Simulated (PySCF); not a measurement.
AlH4O2P, SMILES [OH][Al]([OH])[PH2]. Heavy atoms are numbered as in [Al:1]([OH:2])([OH:4])[PH2:6]. Hydrogens are named by the atom that carries them.

The structure is a stationary point at TPSSh-D3(BJ)/def2-SVP. One conformer was computed; it need not be the lowest.

All values below come from r2SCAN/def2-TZVP (PySCF).

ESP charges are fitted to the potential on shells at 1.4 to 2.0 van der Waals radii. Atomic charges (e), one atom of each kind:

```
atom      Löwdin    IAO  meta-Löwdin  Mulliken  ESP fit
--------  ------  -----  -----------  --------  -------
Al1        -0.25   1.13   (withheld)      0.65     0.88
O2 (OH)    -0.14  -0.83        -0.78     -0.57    -0.76
H on O2     0.18   0.37         0.35      0.31     0.40
P6 (PH2)    0.08  -0.23   (withheld)     -0.30    -0.28
H on P6     0.04   0.01   (withheld)      0.08     0.06
```

Q: Fill in the missing entries. (An estimate is asked for; the answer gives what the named calculation found.)

A: 
- Al1, meta-Löwdin: 1.05
- P6 (PH2), meta-Löwdin: -0.26
- H on P6, meta-Löwdin: 0.04
